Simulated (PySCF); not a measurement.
Isomers of C5H10FPSi, mass 148.027 u with the commonest isotopes. Level of theory: PBE0/pcSseg-1 in PySCF (dipole) on a GFN2-xTB geometry, gas phase. One conformer each, none proved a minimum here; rigid rotors.

Problem. Order these by dipole moment, smallest first.
A. `[CH2:1]=[CH:2][C@@H:3]1[CH2:4][Si@H:5]([PH2:6])[C@@H:7]1[F:8]` with C1–C2–C3–C4 -123°, C4–Si5–P6–H -147° and 120°, C2–C3–C4–Si5 -135°, C3–C4–Si5–P6 118°, C4–Si5–C7–F8 105°, C2–C3–C7–Si5 134°
B. `[CH2:1]=[CH:2]/[CH:3]=[C:4](\[F:5])[Si@@H:6]([CH3:7])[PH2:8]` with C1–C2–C3–C4 180°, C3–C4–Si6–C7 -128°, C4–Si6–P8–H -175° and -82°
C. `[CH2:1]=[CH:2]/[CH:3]=[C:4](/[F:5])[Si@@H:6]([CH3:7])[PH2:8]` with C1–C2–C3–C4 178°, C3–C4–Si6–C7 -72°, C4–Si6–P8–H 143° and 50°
D. `[CH2:1]=[CH:2][C@@H:3]1[CH2:4][Si@@H:5]([PH2:6])[C@@H:7]1[F:8]` with C1–C2–C3–C4 -130°, C4–Si5–P6–H -98° and 169°, C2–C3–C4–Si5 -101°, C3–C4–Si5–P6 -122°, C4–Si5–C7–F8 131°, C2–C3–C7–Si5 102°
E. `[CH3:1][C@@H:2]1[CH:3]=[C:4]([F:5])[Si@H:6]([PH2:7])[CH2:8]1` with C4–Si6–P7–H 75° and 168°, C1–C2–C3–C4 -102°, C3–C4–Si6–P7 103°, C4–Si6–C8–C2 19°, C1–C2–C8–Si6 95°
F. `[CH3:1][C:2]1=[CH:3][Si@:4]([F:5])([PH2:6])[CH2:7][CH2:8]1` with C3–Si4–P6–H 58° and -35°, C2–C3–Si4–F5 -121°, C3–Si4–C7–C8 14°, Si4–C7–C8–C2 -17°, C1–C2–C8–C7 -168°

Solution. C (0.97 D), B (1.47 D), D (1.64 D), E (1.86 D), A (2.16 D), F (3.12 D).

Problem. Order these by rotational constant B, smallest first.
A. `[CH2:1]=[CH:2]/[CH:3]=[C:4](/[F:5])[Si@@H:6]([CH3:7])[PH2:8]` with C1–C2–C3–C4 178°, C3–C4–Si6–C7 -72°, C4–Si6–P8–H 143° and 50°
B. `[CH2:1]=[CH:2][C@@H:3]1[CH2:4][Si@@H:5]([PH2:6])[C@@H:7]1[F:8]` with C1–C2–C3–C4 -130°, C4–Si5–P6–H -98° and 169°, C2–C3–C4–Si5 -101°, C3–C4–Si5–P6 -122°, C4–Si5–C7–F8 131°, C2–C3–C7–Si5 102°
C. `[F:1][CH2:2][C:3]1=[CH:4][CH2:5][Si@@H:6]([PH2:7])[CH2:8]1` with F1–C2–C3–C4 4°, C5–Si6–P7–H 167° and 74°
D. `[CH2:1]=[CH:2][C@@H:3]1[CH2:4][Si@H:5]([PH2:6])[C@@H:7]1[F:8]` with C1–C2–C3–C4 -123°, C4–Si5–P6–H -147° and 120°, C2–C3–C4–Si5 -135°, C3–C4–Si5–P6 118°, C4–Si5–C7–F8 105°, C2–C3–C7–Si5 134°
E. `[CH3:1][C@@H:2]1[CH:3]=[C:4]([F:5])[Si@H:6]([PH2:7])[CH2:8]1` with C4–Si6–P7–H 75° and 168°, C1–C2–C3–C4 -102°, C3–C4–Si6–P7 103°, C4–Si6–C8–C2 19°, C1–C2–C8–Si6 95°
F. `[CH3:1][C:2]1=[CH:3][Si@:4]([F:5])([PH2:6])[CH2:7][CH2:8]1` with C3–Si4–P6–H 58° and -35°, C2–C3–Si4–F5 -121°, C3–Si4–C7–C8 14°, Si4–C7–C8–C2 -17°, C1–C2–C8–C7 -168°

Solution. C (635.8 MHz), B (745.7 MHz), D (794.8 MHz), F (833.4 MHz), A (1023 MHz), E (1207 MHz).

Problem. Order these by rotational constant C, largest first.
A. `[CH3:1][C:2]1=[CH:3][Si@:4]([F:5])([PH2:6])[CH2:7][CH2:8]1` with C3–Si4–P6–H 58° and -35°, C2–C3–Si4–F5 -121°, C3–Si4–C7–C8 14°, Si4–C7–C8–C2 -17°, C1–C2–C8–C7 -168°
B. `[F:1][CH2:2][C:3]1=[CH:4][CH2:5][Si@@H:6]([PH2:7])[CH2:8]1` with F1–C2–C3–C4 4°, C5–Si6–P7–H 167° and 74°
C. `[CH2:1]=[CH:2]/[CH:3]=[C:4](/[F:5])[Si@@H:6]([CH3:7])[PH2:8]` with C1–C2–C3–C4 178°, C3–C4–Si6–C7 -72°, C4–Si6–P8–H 143° and 50°
D. `[CH3:1][C@@H:2]1[CH:3]=[C:4]([F:5])[Si@H:6]([PH2:7])[CH2:8]1` with C4–Si6–P7–H 75° and 168°, C1–C2–C3–C4 -102°, C3–C4–Si6–P7 103°, C4–Si6–C8–C2 19°, C1–C2–C8–Si6 95°
E. `[CH2:1]=[CH:2][C@@H:3]1[CH2:4][Si@@H:5]([PH2:6])[C@@H:7]1[F:8]` with C1–C2–C3–C4 -130°, C4–Si5–P6–H -98° and 169°, C2–C3–C4–Si5 -101°, C3–C4–Si5–P6 -122°, C4–Si5–C7–F8 131°, C2–C3–C7–Si5 102°
F. `[CH2:1]=[CH:2][C@@H:3]1[CH2:4][Si@@H:5]([PH2:6])[C@H:7]1[F:8]` with C1–C2–C3–C4 -126°, C4–Si5–P6–H -127° and 140°, C2–C3–C4–Si5 -133°, C3–C4–Si5–P6 -97°, C4–Si5–C7–F8 -126°, C2–C3–C7–Si5 133°
G. `[CH2:1]=[CH:2][C@@H:3]1[CH2:4][Si@H:5]([PH2:6])[C@@H:7]1[F:8]` with C1–C2–C3–C4 -123°, C4–Si5–P6–H -147° and 120°, C2–C3–C4–Si5 -135°, C3–C4–Si5–P6 118°, C4–Si5–C7–F8 105°, C2–C3–C7–Si5 134°

Solution. D (885.3 MHz), A (804.5 MHz), C (771.2 MHz), G (732.5 MHz), F (701.6 MHz), E (658.7 MHz), B (597.2 MHz).

```tsv
SMILES	point group	Ia (u·Å²)	Ib (u·Å²)	Ic (u·Å²)	κ	μa (D)	μb (D)	μc (D)
C=C[C@@H]1C[Si@H](P)[C@@H]1F	C1	176.74	635.85	689.89	-0.94	0.37	1.69	1.28
C=C/C=C(/F)[Si@@H](C)P	C1	366.78	494.25	655.32	-0.17	0.52	0.58	0.57
C[C@@H]1C=C(F)[Si@H](P)C1	C1	319.48	418.76	570.87	-0.08	0.20	1.50	1.09
FCC1=CC[Si@@H](P)C1	C1	146.96	794.84	846.23	-0.97	0.42	1.58	0.63
C=C[C@@H]1C[Si@@H](P)[C@H]1F	C1	183.73	644.96	720.34	-0.92	0.10	1.52	1.26
C=C[C@@H]1C[Si@@H](P)[C@@H]1F	C1	159.04	677.71	767.25	-0.93	0.91	1.33	0.30
CC1=C[Si@](F)(P)CC1	C1	213.62	606.40	628.20	-0.96	2.61	1.70	0.26
C=C/C=C(\F)[Si@@H](C)P	C1	275.95	617.93	842.19	-0.65	1.08	0.17	0.98
```

Cost: 8 timed runs behind this (PBE0/pcSseg-1 NMR shielding; inputs of 18 atoms) took 39 s to 2.5 min of wall time each (median 40 s), on one thread of Arm Neoverse V1 or Intel Xeon at 2.5 GHz. The hosts were shared with other jobs, which can slow a run.
